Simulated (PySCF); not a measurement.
# Sm(C4H4) at several levels of theory

Computed with PySCF 2.14.0 (density fitting, no spin-orbit coupling) at the geometry relaxed with PBE:

```xyz
9
Sm(C4H4) (singlet in the valence; each metal's 4f electrons, 6 of them, lie in its core potential, out of spins and levels)
Sm    0.0485    0.0901   -0.6339
C     1.0390   -0.0432    1.6705
C    -0.0312    1.0263    1.6955
C    -1.0349   -0.0360    1.8179
C    -0.0197   -1.0503    1.7959
H     2.0717   -0.0212    2.0537
H    -0.0015    2.0500    2.1012
H    -2.1384   -0.0484    1.8351
H    -0.0315   -2.1542    1.7806
```

| level | basis | state | HOMO (eV) | gap (eV) | charge on Sm1 (e) | population of f-type functions on Sm1 (polarisation alone where 4f lies in the core) | dipole about the centre of mass (D) | largest force component (eV/Å) |
| --- | --- | --- | --- | --- | --- | --- | --- | --- |
| PBE | Sm lcecp-0-SVP with ECP52, C def2-SVP, H def2-SVP | singlet | – | – | 0.47 | 0.02 | 7.85 | 0.01 |
| B3LYP | the same | singlet | – | – | 0.51 | 0.02 | 8.38 | 0.28 |
| TPSS | the same | singlet | – | – | 0.52 | 0.02 | 8.21 | 0.16 |
| revPBE | the same | singlet | – | – | 0.48 | 0.02 | 7.85 | 0.21 |
| PBE | Sm lcecp-0-TZVP with ECP52, C def2-TZVP, H def2-TZVP | singlet | – | – | 0.79 | 0.02 | 8.28 | 0.34 |

In the lcecp rows the 4f levels are missing from HOMO and gap, and the state counts the valence alone.

Charges are Mulliken's, which hang on the basis. The relaxation used the grid (50, 194), these runs (75, 302) or, all-electron (x2c bases, spin-free X2C Hamiltonian), (99, 590).

Task: What does BLYP with Sm lcecp-0-SVP with ECP52, C def2-SVP, H def2-SVP give here?

Result: state singlet, charge on Sm1 (e) 0.41, population of f-type functions on Sm1 (polarisation alone where 4f lies in the core) 0.02, dipole about the centre of mass (D) 7.33, largest force component (eV/Å) 0.57. Time: 7.6 s on 2 threads of Arm Neoverse V1, on a shared host, from an already converged density.

The gap of the closed shell is small, and it wasn't tested for a lower spin-broken solution at this geometry. An lcecp potential fixes the number of 4f electrons, so in runs with it no electron can move into or out of that shell.

Small gap, closed shell not tested for a spin-broken solution: B3LYP, TPSS, BLYP, revPBE, PBE (f-in-core-II/TZVP).
